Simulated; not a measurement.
The nuclear charge of neutral bismuth is varied continuously with 83 electrons held in [Hg] 6p3. Calculated with a radial shooting solver on a logarithmic mesh with Libxc functionals: Dirac Kohn-Sham, PBE, spin-unpolarised, spherical densities, finite nucleus; open shells are shared between the two j in proportion to 2j + 1; Fermi nuclear charge, rms radius 5.5211 fm. By the Hellmann-Feynman theorem dE/dZ = E(electron-nucleus)/Z, the electronic potential at the nucleus (averaged over a nucleus of fixed radius).

Z      E (hartree)  E(electron-nucleus)/Z (hartree)   HOMO  e(HOMO) (eV)  <r> HOMO (bohr)
82.75  -21410.5971                         -655.471  6p3/2        -2.374            3.398
83     -21574.8710                         -658.721  6p3/2        -4.069            3.203
83.25  -21739.9582                         -661.977  6p3/2        -5.917            3.049
83.5   -21905.8600                         -665.239  6p3/2        -7.900            2.921
83.75  -22072.5782                         -668.508  6p3/2       -10.003            2.813
84     -22240.1147                         -671.785  6p3/2       -12.216            2.718

The central difference of E at Z = 83 is -658.722 hartree, to compare with the third column; the second derivative is -13 hartree.

Run times: 6 timed runs behind this needed 0.16 to 0.17 s of wall time each (median 0.16 s), on one thread (processor not recorded).
